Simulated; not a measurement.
Reactions of C4H8Si (`C=C1CC1[SiH3]`).

Isolated molecules relaxed with PBE0-D4/def2-TZVP; ΔE leaves out vibrations. CCSD(T)/CBS is the MP2 limit (def2-TZVPP, def2-QZVPP) plus CCSD(T) − MP2 in def2-TZVPP, frozen cores. This one scheme is used for every species, atoms too. Functionals use def2-TZVPP. No spin–orbit coupling; open shells (•) take unrestricted orbitals. Spin–orbit coupling would lower the free atoms: a little for C, Si. Each species was taken in one conformer, which may not be the lowest.

```csv
reaction,HF/CBS(def2) (eV),ωB97X-V (eV)
`C=C1CC1[SiH3]` + `N[SiH](N)O` → `N[Si](N)(O)[SiH3]` + `C=C1CC1`,0.23,0.12
`C=C1CC1[SiH3]` → `CC#C[SiH2]C`,-1.24,-0.90
`C=C1CC1[SiH3]` → `C#CC[SiH2]C`,-0.69,-0.45
`C=C1CC1[SiH3]` + H–F → `C=C1CC1F` + SiH₄,0.73,0.84
`C=C1CC1[SiH3]` → 4 C• + 8 H• + Si•,39.17,52.43
`C=C1CC1[SiH3]` → `CC#CC[SiH3]`,-0.53,-0.22
`C=C1CC1[SiH3]` + `F[SiH3]` → `[SiH3][SiH3]` + `C=C1CC1F`,2.39,2.15
`C=C1CC1[SiH3]` + `BO[SiH2]S` → `BO[SiH2]S[SiH3]` + `C=C1CC1`,-0.57,-0.59
`C=C1CC1[SiH3]` + `OB(O)F` → `OB(F)O[SiH3]` + `C=C1CC1`,-1.11,-0.86
`C=C1CC1[SiH3]` + `SS` → `[SiH3]SS` + `C=C1CC1`,-0.54,-0.52
```

Task: Give the CCSD(T)/CBS values in the same order. (Estimate.)

Result: the program gave: 0.17, -1.10, -0.65, 1.05, 52.16, -0.36, 2.33, -0.59, -0.84, -0.52 eV.

Largest T1 diagnostic: 0.013, for `BO[SiH2]S[SiH3]`.

Wall times of runs on species here (2 to 13 atoms): PBE0-D4/def2-TZVPP single point (18 runs), 0.15 to 6 s each on 2 to 4 threads, plus one NVIDIA H100 GPU for one of the runs; PBE0-D4/def2-TZVP vibrational analysis (14 runs), 1.2 s to 4.7 min each on 2 to 4 threads. They ran on various AMD EPYC, Arm Neoverse and Intel Xeon processors (where recorded). Some hosts and some GPUs were shared with other jobs. The program was a development build.
